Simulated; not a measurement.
Results of a calculation; reference values are marked as such.
The plutonium ion Pu62+, configuration [Ar] 3d10 4s2 4p2. Level of theory: scalar-relativistic Kohn-Sham, PBE, spin-unpolarised, spherical densities, point nucleus (a radial shooting solver on a logarithmic mesh with Libxc functionals).

Unscreened Slater integrals over Kohn-Sham orbitals (eV).

integral,value
"F0(4p,4p)",83.875
"F2(4p,4p)",43.284
"F0(4p,4s)",85.643
"G1(4p,4s)",57.072
"F0(4p,3d)",105.82
"F2(4p,3d)",31.513
"G1(4p,3d)",10.172
"G3(4p,3d)",10.401
"F0(4p,3p)",104.04
"F2(4p,3p)",33.528
"G0(4p,3p)",9.2387
"G2(4p,3p)",11.053
"F0(4s,4s)",87.634
"F0(4s,3d)",109.14
"G2(4s,3d)",10.964
"F0(4s,3p)",107.24
"G1(4s,3p)",11.304
"F0(3d,3d)",188.15
"F2(3d,3d)",96.638
"F4(3d,3d)",62.363
"F0(3d,3p)",176.17
"F2(3d,3p)",84.689
"G1(3d,3p)",91.949
"G3(3d,3p)",61.065
"F0(3p,3p)",169.38
"F2(3p,3p)",84.376

Derived for the open shells (J is the average intra-shell exchange parameter used in DFT+U). 4p: J = F2/5 = 8.657 eV.

The run behind this took 0.14 s of wall time on one thread (processor not recorded).
